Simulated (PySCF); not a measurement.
Cl2Hg (SMILES [Cl][Hg][Cl]), singlet, at a GFN2-xTB geometry (such geometries of metal compounds can be far from the true shape) (core potentials on Hg).

The PySCF input:
```python
from pyscf import gto, scf, dft

mol = gto.M(
    atom='''
Hg    0.00000000    0.00000000    0.00000000
Cl    0.00000000    0.00000000    2.30126892
Cl   -0.00000000   -0.00000000   -2.30126892
''',
    basis='def2-svpd',
    ecp={'Hg': 'def2-svpd'},
    verbose=4,
)

mf = dft.RKS(mol)
mf.xc = 'wb97x_v'
mf.kernel()
```

Task: What does this run give for the total energy, number of basis functions, dipole moment, HOMO energy, HOMO-LUMO gap, nuclear repulsion energy?

Result: 
| Item | Value |
|---|---|
| total energy | -1073.501482 Ha |
| number of basis functions | 89 |
| dipole moment | 0.00 D |
| HOMO energy | -11.44 eV |
| HOMO-LUMO gap | 10.71 eV |
| nuclear repulsion energy | 189.5939 Eh |
